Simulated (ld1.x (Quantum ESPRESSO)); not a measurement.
Th, TM: configuration errors across variants

| Item | Value |
| --- | --- |
| Element | Th (Z = 90) |
| Generator | ld1.x (Quantum ESPRESSO) 7.5 |
| Type | norm-conserving Troullier–Martins (Kleinman–Bylander form) |
| Functional | PBEsol |
| Relativity | scalar-relativistic |
| Frozen core | [Xe] 4f14 5d10 6s2 |
| Valence charge | 10 |
| Reference configuration | 5f0 6p6 6d2 7s2 7p0 |
| Partial waves | 6p (bound): rc 3.05 bohr; 6d (bound): rc 2.55 bohr; 5f (bound, empty): rc 1.90 bohr; 7s (bound): rc 2.80 bohr |
| Local potential | the s channel |
| Core correction | Bessel-smoothed model core, default radius (core density twice the valence density) |

All-electron excitation energies from the reference (eV): (1) 5f0 6p6 6d2 7s1 7p0 6.930; (2) 5f0 6p6 6d2 7s0 7p0 19.133; (3) 5f0 6p6 6d1 7s0 7p0 37.944; (4) 5f0 6p6 6d3 7s1 7p0 1.437; (5) 5f1 6p6 6d2 7s0 7p0 7.986; (6) 5f0 6p6 6d3 7s0 7p0 7.855; (7) 5f0 6p6 6d2 7s0 7p1 10.994.

2 further variants failed, have other tests or too few solved ones, and are left out.

Errors AE − PS in meV (a dash: test not solved or not reliable):

| change | (1) | (2) | (3) | (4) | (5) | (6) | (7) | bound ghosts |
| --- | --- | --- | --- | --- | --- | --- | --- | --- |
| base | -0.6 | -21 | -36 | -12 | -308 | -28 | -397 | none |
| wave 7s (bound): rc 2.80 bohr becomes 7s (bound): rc 2.90 bohr | -2.5 | -23 | -35 | -13 | -384 | -32 | -454 | none |
| wave 7s (bound): rc 2.80 bohr becomes 7s (bound): rc 3.72 bohr | -5.6 | -32 | -31 | -20 | -497 | -48 | -553 | none |
| wave 7s (bound): rc 2.80 bohr becomes 7s (bound): rc 4.20 bohr | -4.8 | -35 | -56 | -16 | -458 | -40 | -543 | none |

(1) Give the same row for: wave 7s (bound): rc 2.80 bohr becomes 7s (bound): rc 3.18 bohr.

Answers

(1) -4.6, -29, -34, -17, -462, -42, -522; bound ghosts: none.

Timing: 5 timed runs behind this took 1.9 to 2.7 s of wall time each (median 1.9 s), on one thread (processor not recorded).
